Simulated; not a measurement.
Series: 29-atom H-ended SiGe nanodots. Isolated molecules, 0 K electronic values unless said otherwise. Each species was relaxed from one start; no search for lower structures was made at this level. All members: neutral, multiplicity 1. Level: PBE0-D3(BJ)/def2-SVP // PBE-D3(BJ)/def2-SVP, beside PBE-D3(BJ)/def2-SVP at the same geometries.  The sites of the replaced atoms aren't shown; other arrangements give other values. Orbital energies are measured against the vacuum level.

| species | LUMO, PBE (eV) | LUMO, PBE0-D3(BJ) (eV) |
|---|---|---|
| Si28Ge1H36 nanodot, Ge core | -2.49 | -1.88 |
| Si24Ge5H36 nanodot, Ge core | -2.49 | -1.88 |
| Si29H36 nanodot | -2.43 | withheld |
| Si25Ge4H36 nanodot, form with Ge on sites drawn at random | -2.42 | -1.81 |
| Si21Ge8H36 nanodot, form with Ge on sites drawn at random | -2.29 | -1.68 |
| Si10Ge19H36 nanodot, form with Ge on sites drawn at random | -2.17 | -1.54 |

**Question.** Fit y = a + b·x, y being the LUMO at the first level, to the 5 complete rows by least squares, with x = the PBE value in eV. Give a, b and the rms residual, and predict the withheld value.

**Answer.** Means of the 5 rows: x̄ = -2.372, ȳ = -1.758 eV. Σ(x − x̄)² = 0.07768 and Σ(x − x̄)(y − ȳ) = 0.08172, so b = 1.052 and a = ȳ − b·x̄ = 0.737 eV. The rms residual is 0.005 eV. At x = -2.43 the line gives -1.82 eV. The run for Si29H36 nanodot gave -1.82 eV, so the line is off by 0.00 eV, within twice the rms residual.

Codes: unnamed code.
